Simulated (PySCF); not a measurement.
Two-photon absorption: `C=Cc1ccccn1`, C$_{7}$H$_{7}$N

Geometry (Å), atoms numbered from 1 in this order:
```xyz
15

C     2.854    0.092    0.438
C     1.824   -0.691    0.099
C     0.431   -0.227    0.032
C    -0.592   -1.116   -0.332
C    -1.903   -0.655   -0.389
C    -2.158    0.678   -0.083
C    -1.074    1.487    0.269
N     0.177    1.056    0.325
H     2.683    1.143    0.684
H     3.874   -0.296    0.475
H     1.990   -1.745   -0.149
H    -0.352   -2.156   -0.565
H    -2.716   -1.330   -0.670
H    -3.169    1.089   -0.113
H    -1.237    2.543    0.517
```

The calculation used TDDFT CAM-B3LYP/aug-cc-pVDZ excited states, vertical, gas phase in PySCF 2.14.0. Geometry: PBE0-D3(BJ)/def2-SVP.

Singlets 6 and 7 lie within 0.01 eV of each other, so their separate moments and overlaps can depend on how they mix.

Q: Give the one- and two-photon strengths of the lowest singlets.

A: δ for parallel linear polarisation; σ at the peak of a Lorentzian of half width 0.1 eV, single beam; Ω is circular over linear.
| state | E (eV) | f | photon λ (nm) | δ (au) | σ (GM) | Ω | main |
| --- | --- | --- | --- | --- | --- | --- | --- |
| S1 | 4.71 | 0.002 | 527 | 0.12 | 0.00 | 1.50 | HOMO−1→LUMO 0.94 |
| S2 | 4.87 | 0.249 | 509 | 14.7 | 0.13 | 1.49 | HOMO→LUMO 0.78, HOMO→LUMO+2 0.12 |
| S3 | 5.31 | 0.001 | 467 | 0.84 | 0.01 | 1.50 | HOMO−1→LUMO+2 0.93 |
| S4 | 5.47 | 0.230 | 453 | 14.3 | 0.16 | 1.27 | HOMO→LUMO+2 0.60, HOMO−2→LUMO 0.20 |
| S5 | 6.05 | 0.012 | 410 | 13.8 | 0.18 | 1.50 | HOMO→LUMO+1 0.80, HOMO→LUMO+3 0.09 |
| S6 | 6.45 | 0.000 | 385 | 206 | 3.14 | 1.50 | HOMO→LUMO+3 0.78, HOMO→LUMO+1 0.09 |

Among these, the strongest one-photon state is S2, the strongest two-photon state S6, with a dipole change of 2.9 D (relaxed, norm of the difference vector).

Cost: the PySCF run behind this (15 atoms in its input) took 80 s (wall time) on one thread of Arm Neoverse V1. The host was shared with other jobs.
